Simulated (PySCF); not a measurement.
PySCF 2.14.0 with density-fitted response routines calculation with shieldings: GIAO PBE0/pcSseg-1 and GFN2-xTB geometry; equivalent nuclei averaged, relativity neglected, gas phase, one computed conformer.

δ = σ(ref) − σ, references computed at the same level: 1H and 13C against TMS. Shifts are as computed. Against solution values, carbons near 30 ppm lie about +3 ppm off and those near 130 ppm about +5 ppm; carbons on Cl a further +6 ppm. Of 1211 compounds with measured shifts, 218 miss one by over three times the rms of a fit or turn the order of signals round; such compounds aren't used in these exercises. Carbons bonded to Cl come out too deshielded. OH and NH positions are gas-phase values without hydrogen bonding to other molecules.

(1) Order these molecules by the shift of their most deshielded carbon-bound hydrogen, lowest δ first.
A. CC#C[SiH2]C/C=C/Cl
B. CC(=O)C#C[SiH2]C#N
C. CC([SiH2]O)=C(F)F
D. CCn1cpc(C#N)n1

(2) How many 13C and 1H signals does each give (equivalence by symmetry and fast rotation, but not about amide C–N or C=N bonds)? `CC#C[SiH2]C/C=C/Cl`, `CC(=O)C#C[SiH2]C#N`, `CCn1cpc(C#N)n1`, `CC([SiH2]O)=C(F)F`

## Answers

(1) C (1.66 ppm, hydrogen on an allylic methyl carbon), B (2.50 ppm, hydrogen on a methyl carbon α to a carbonyl), A (6.01 ppm, hydrogen on an alkene CH), D (8.71 ppm, hydrogen on an aromatic CH next to a ring nitrogen).

(2) CC#C[SiH2]C/C=C/Cl: 6 C, 5 H; CC(=O)C#C[SiH2]C#N: 5 C, 2 H; CCn1cpc(C#N)n1: 5 C, 3 H; CC([SiH2]O)=C(F)F: 3 C, 3 H.

Timing: 4 timed runs behind this (PBE0/pcSseg-1 NMR shielding; inputs of 13 to 17 atoms) took 30 to 78 s of wall time each, on one thread of Arm Neoverse N1 or Intel Xeon at 2.6 GHz (where recorded). Some hosts were shared, so the times are rough.
